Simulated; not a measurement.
Task: Coulomb parameter of the 5f shell of the fermium ion Fm3+ in the model configuration [Rn] 5f9 7p2, as a second difference U = [E(n + 0.5) + E(n - 0.5) - 2 E(n)] / (0.5)^2 with all orbitals relaxed. "Bare": the charge of the atom changes with n. "Screened": the 7p shell takes up the change at fixed total charge, which measures U(5f,5f) + U(7p,7p) - 2 U(5f,7p). Method: Dirac Kohn-Sham, BLYP, spin-unpolarised, spherical densities, finite nucleus; open shells are shared between the two j in proportion to 2j + 1; Fermi nuclear charge, rms radius 5.89 fm (estimated from 0.836 A^(1/3) + 0.57 fm); computed with a radial shooting solver on a logarithmic mesh with Libxc functionals. Estimate both.

Result: U(bare) = 16.864 eV, U(screened by 7p) = 6.917 eV.

Time and hardware: 5 timed runs behind this took 0.29 to 0.31 s of wall time each (median 0.31 s), on one thread (processor not recorded).
